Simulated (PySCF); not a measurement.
CH3Cl2FSSi (SMILES CS[Si](F)(Cl)Cl), singlet, at a GFN2-xTB geometry.

The PySCF input:
```python
from pyscf import gto, scf, dft, solvent

mol = gto.M(
    atom='''
C    -2.247114   -0.765313   -1.296914
S    -0.917017    0.472945   -1.494397
Si    0.346787   -0.071252    0.136027
F     0.773751   -1.611272   -0.098884
Cl    2.012731    1.015208    0.131787
Cl   -0.609737   -0.103428    1.897520
H    -2.741162   -0.621017   -0.342078
H    -2.944546   -0.592170   -2.108910
H    -1.828990   -1.763347   -1.369817
''',
    basis='6-31g',
    charge=0,
    spin=0,
    verbose=4,
)

mf = dft.RKS(mol)
mf.xc = 'm062x'
mf = mf.PCM()
mf.with_solvent.method = 'IEF-PCM'
mf.with_solvent.eps = 4.7113
mf.with_solvent.lebedev_order = 41
mf.kernel()
```

### Question
What does this run give for the HOMO-LUMO gap, Mulliken (on the basis functions themselves) charges in atom order, dipole moment, nuclear repulsion energy, number of basis functions, total energy?

### Answer

| Item | Result |
|---|---|
| HOMO-LUMO gap | 8.86 eV |
| Mulliken (on the basis functions themselves) charges in atom order | C1 -0.72, S2 -0.03, Si3 0.82, F4 -0.43, Cl5 -0.17, Cl6 -0.19, H7 0.23, H8 0.25, H9 0.24 |
| dipole moment | 2.79 D |
| nuclear repulsion energy | 553.9538 Eh |
| number of basis functions | 76 |
| total energy | -1747.6442 Eh |

### Question
Roughly what does it cost on one core?

### Answer
roughly 30 core-seconds.
